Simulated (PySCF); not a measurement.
C5H6O2S2.
Geometry (PBE0-D3(BJ)/def2-SVP, Å), atoms numbered from 1 in this order:
```
atom  x, y, z in Å
C1    -1.848    0.833    0.508
S2    -1.126   -0.441   -0.511
O3    -1.577   -0.210   -1.879
O4    -1.336   -1.713    0.171
C5     0.604   -0.106   -0.462
C6     1.516   -0.699    0.376
C7     2.829   -0.211    0.150
C8     2.870    0.731   -0.849
S9     1.329    1.025   -1.536
H10   -1.614    1.813    0.075
H11   -2.930    0.645    0.478
H12   -1.463    0.736    1.531
H13    1.233   -1.461    1.103
H14    3.712   -0.546    0.696
H15    3.743    1.261   -1.231
```

Computed with delta-SCF UKS SCAN, pcX-2 on the ionised atom, pcseg-1 elsewhere, spin-free X2C in PySCF 2.14.0. Every row has its own mixed basis.

```json
{"ionised atom": "C1", "basis functions": "195", "E(ionised) (Eh)": "-1132.15426", "binding energy (eV)": "291.602"}
{"ionised atom": "C5", "basis functions": "195", "E(ionised) (Eh)": "-1132.17021", "binding energy (eV)": "291.264"}
{"ionised atom": "C6", "basis functions": "195", "E(ionised) (Eh)": "-1132.17981", "binding energy (eV)": "290.973"}
{"ionised atom": "C7", "basis functions": "195", "E(ionised) (Eh)": "-1132.18188", "binding energy (eV)": "290.925"}
{"ionised atom": "C8", "basis functions": "195", "E(ionised) (Eh)": "-1132.17033", "binding energy (eV)": "291.245"}
{"ionised atom": "O3", "basis functions": "195", "E(ionised) (Eh)": "-1123.15084", "binding energy (eV)": "537.391"}
{"ionised atom": "S2", "basis functions": "206", "E(ionised) (Eh)": "-1051.81648", "binding energy (eV)": "2482.727"}
{"ionised atom": "S9", "basis functions": "206", "E(ionised) (Eh)": "-1051.92428", "binding energy (eV)": "2478.505"}
```

**Question.** Fill in the total energy of each ground state.

**Answer.** With binding energy = E(ionised) − E(ground) and 27.2114 eV a hartree:

```
atom  binding energy (Eh)  E(ground) (Eh)
  C1              10.7162      -1142.8704
  C5              10.7038      -1142.8740
  C6              10.6931      -1142.8729
  C7              10.6913      -1142.8732
  C8              10.7031      -1142.8734
  O3              19.7488      -1142.8996
  S2              91.2385      -1143.0550
  S9              91.0834      -1143.0076
```

**Question.** How much do the ground-state energies differ, and what would follow from using one of them for all holes?

**Answer.** They run from -1143.0550 Eh (core basis on S2) to -1142.8704 Eh (on C1), 0.1846 Eh or 5.02 eV apart, though the state is the same; only basis and grid differ. Pairing the ion of C1 with the ground state of S2 would put its binding energy 5.02 eV too high.

Lowest listed C 1s: C7, bonded to 2 C (aromatic in the SMILES) and H. Highest, 0.68 eV above it: C1, bonded to S and 3 H. Summing the Pauling electronegativity differences to the bonded atoms, each weighted by its formal bond order, gives -0.35 for the lowest site and -1.02 for the highest; the largest sum, +0.08, belongs to C5, 0.34 eV below the top. The smallest sum, -1.02, belongs to C1, 0.68 eV above the lowest. The values 290.92 and 290.97 eV; the values 291.24 and 291.26 eV lie too close for their order to be trusted.

Only 1s holes are shown. Topologically equivalent atoms share the value of their first member; where this conformer doesn't relate them by symmetry, their own values could differ. The structure is a single PBE0-D3(BJ)/def2-SVP conformer in the gas phase; no vibrational or solvent corrections.

The PySCF run behind this (15 atoms in its input) needed 2 min on one thread (processor not recorded).
